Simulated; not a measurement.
Question: These are the eigenvalues of the occupied orbitals of an atom or ion with whole-number occupations (eV). Calculated with a radial shooting solver on a logarithmic mesh with Libxc functionals: scalar-relativistic Kohn-Sham, r2SCAN, spin-unpolarised, spherical densities, finite nucleus; meta-GGA in the generalised Kohn-Sham scheme; Fermi nuclear charge, rms radius of each element as measured or else 0.836 A^(1/3) + 0.57 fm.

orbital  eigenvalue
1s        -130195.0
2s        -25866.82
2p        -21407.25
3s        -7599.976
3p        -6368.157
3d        -5369.625
4s        -2893.588
4p        -2480.858
4d        -2092.424
4f        -1700.502

Which element is it, and in what charge state? The configuration may be excited.

Answer: Z = 96, curium, charge +38: Cm38+ in [Kr] 4d10 4f12. The list shows which subshells hold electrons but not how many an open one holds; the 1s level, -4784.6 hartree, gives Z - s = 97.8 by -(Z - s)^2/2, which with screening and relativity narrows Z to a few neighbours, and the depths of the outer levels then fix element, charge and occupations together.

Run time: the calculation behind this took 0.09 s on one thread of Arm Neoverse V2. The host was shared, so the time is rough.
